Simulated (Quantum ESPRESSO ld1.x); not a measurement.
Results of a calculation; reference values are marked as such.
Am12+, 83 electrons, occupied as [Hg] 5f1 6p2.

Level of theory: scalar-relativistic Kohn-Sham, LDA (Slater exchange, VWN5 correlation), spin-polarised, spherical densities, point nucleus; open shells are filled with parallel spins first (ld1.x of Quantum ESPRESSO 7.5).

Energy parts (hartree):
part                      energy
total                 -30338.295
kinetic                36255.630
electron-nucleus      -76719.741
Hartree                10603.549
exchange-correlation    -477.734

Orbitals (lengths in bohr, moments of r in powers of bohr; r(90%) holds 90 % of the orbital's charge):
orbital  occ.  eigenvalue (hartree)      <r^2>   <1/r>       <r^4>  r(90%)
1s up       1              -4622.17  0.0002383   130.6   1.642e-07  0.0242
1s down     1              -4622.16  0.0002383   130.6   1.642e-07  0.0242
2s up       1              -881.145   0.003547   30.77  0.00002215  0.0854
2s down     1              -881.142   0.003547   30.77  0.00002215  0.0854
2p up       3              -724.367   0.003233   25.16  0.00002091  0.0840
2p down     3              -724.362   0.003233   25.16  0.00002091  0.0840
3s up       1              -230.444    0.02274   11.30   0.0007804   0.207
3s down     1              -230.434    0.02274   11.30   0.0007804   0.207
3p up       3              -187.301    0.02472   9.734   0.0009560   0.218
3p down     3              -187.291    0.02472   9.734   0.0009560   0.218
3d up       5              -151.863    0.02064   8.998   0.0007408   0.206
3d down     5              -151.854    0.02064   8.999   0.0007407   0.206
4s up       1              -65.3531     0.1041   4.944     0.01549   0.434
4s down     1              -65.3428     0.1041   4.944     0.01548   0.434
4p up       3              -51.2768     0.1227   4.306     0.02189   0.474
4p down     3              -51.2664     0.1227   4.306     0.02188   0.474
4d up       5              -37.8165     0.1332   3.891     0.02714   0.503
4d down     5              -37.8053     0.1331   3.892     0.02712   0.503
4f up       7              -23.7888     0.1293   3.555     0.02932   0.514
4f down     7              -23.7757     0.1292   3.556     0.02927   0.513
5s up       1              -20.4064     0.4305   2.275      0.2576   0.874
5s down     1              -20.3721     0.4299   2.277      0.2568   0.873
5p up       3              -15.9033     0.5433   1.963      0.4154   0.987
5p down     3              -15.8623     0.5418   1.966      0.4127   0.985
5d up       5              -11.3116     0.7119   1.671      0.7362    1.14
5d down     5              -11.2597     0.7077   1.676      0.7265    1.14
5f up       1              -6.90032      1.111   1.299       1.905    1.46
5f down     0              -6.82564      1.097   1.309       1.863    1.45
6s up       1              -8.34303      1.645   1.105       3.646    1.69
6s down     1              -8.23807      1.639   1.109       3.629    1.69
6p up       2              -6.89158      2.111  0.9611       6.011    1.92
6p down     0              -6.78059      2.116  0.9611       6.058    1.92
6d up       0              -5.31629      2.892  0.8187       11.36    2.25
6d down     0              -5.21493      2.931  0.8117       11.70    2.27
7s up       0              -4.52434      4.800  0.6474       30.38    2.86
7s down     0              -4.46605      4.886  0.6390       31.44    2.88

The highest occupied level is 6p up at -187.53 eV. Summed over all electrons, <r^2> = 24.34 bohr^2, which gives a Langevin (diamagnetic) susceptibility term of -19.3 x 10^-6 cm^3/mol. Spin moment in Bohr magnetons: 3. The density falls to 0.001 e/bohr^3 at r = 2.55 bohr.

Time and hardware: the run behind this took 1.1 s of wall time on one thread (processor not recorded).
